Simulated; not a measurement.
Reactions of BClGaH5Si (`[SiH3][B](Cl)[GaH2]`).

Gas-phase electronic energies from the program, PBE0-D4/def2-TZVP geometries. CCSD(T)/CBS adds triple-zeta CCSD(T) − MP2 to the extrapolated MP2 energy (def2 sets, frozen cores). This one scheme is used for every species. DFT in def2-TZVPP. For Ga, Ge outer-core shells are correlated without core-valence functions, which leaves a few kJ/mol of doubt a bond. Scalar relativity is left out up to krypton. One conformer a species, not always the lowest. Close contacts that the SMILES don't draw, and that count in the energies: Ga···O 2.10 Å in `[OH][GeH2][S][GaH2]`.

| reaction | revPBE-D4 (eV) | RPA@PBE/def2-TZVPP (eV) | CCSD(T)/CBS(def2) (eV) |
| --- | --- | --- | --- |
| `[SiH3][B](Cl)[GaH2]` + `NB1CS1` → `[GaH2][NH]B1CS1` + `[SiH3]BCl` | -0.54 | -0.74 | -0.69 |
| `[SiH3][B](Cl)[GaH2]` + HCl → `[SiH3]B(Cl)Cl` + `[GaH3]` | -0.99 | -0.99 | -0.97 |
| `[SiH3][B](Cl)[GaH2]` + `C#CN` → `C#CN[SiH3]` + `Cl[BH][GaH2]` | -0.47 | -0.67 | -0.65 |
| `[SiH3][B](Cl)[GaH2]` + `[OH][AlH2]` → `O[B](Cl)[GaH2]` + `[AlH2][SiH3]` | -0.29 | -0.22 | -0.18 |
| `[SiH3][B](Cl)[GaH2]` + `[OH][GeH2][SH]` → `[OH][GeH2][S][GaH2]` + `[SiH3]BCl` | -1.32 | -1.52 | -1.52 |
| `[SiH3][B](Cl)[GaH2]` + `C[SiH](O)O` → `C[SiH](O)O[SiH3]` + `Cl[BH][GaH2]` | -0.94 | -1.22 | -1.19 |
| `[SiH3][B](Cl)[GaH2]` + `CO[SiH](S)Cl` → `S[SiH](Cl)[O][GaH2]` + `CB([SiH3])Cl` | -2.08 | -2.14 | -2.22 |
| `[SiH3][B](Cl)[GaH2]` + H₂ → `[SiH3][BH][GaH2]` + HCl | 0.82 | 0.68 | 0.71 |
| `[SiH3][B](Cl)[GaH2]` + `C[Si]N` → `C[B]([SiH3])[GaH2]` + `N[Si]Cl` | -0.57 | -0.48 | -0.56 |
| `[SiH3][B](Cl)[GaH2]` + `NN[SiH3]` → `NN([SiH3])[SiH3]` + `Cl[BH][GaH2]` | -0.54 | -0.74 | -0.70 |

Largest T1 diagnostic: 0.015, for `[SiH3][BH][GaH2]`.

Wall times of runs on species here (2 to 13 atoms): revPBE-D4/def2-TZVPP single point (27 runs), 0.1 to 4.3 s each on 2 to 4 threads; PBE0-D4/def2-TZVP vibrational analysis (27 runs), 0.15 s to 7.9 min each on 2 to 4 threads, plus one NVIDIA H100 GPU for 2 of the runs. They ran on various AMD EPYC, Arm Neoverse and Intel Xeon processors (where recorded). Some hosts and some GPUs were shared, and the program was a development build.
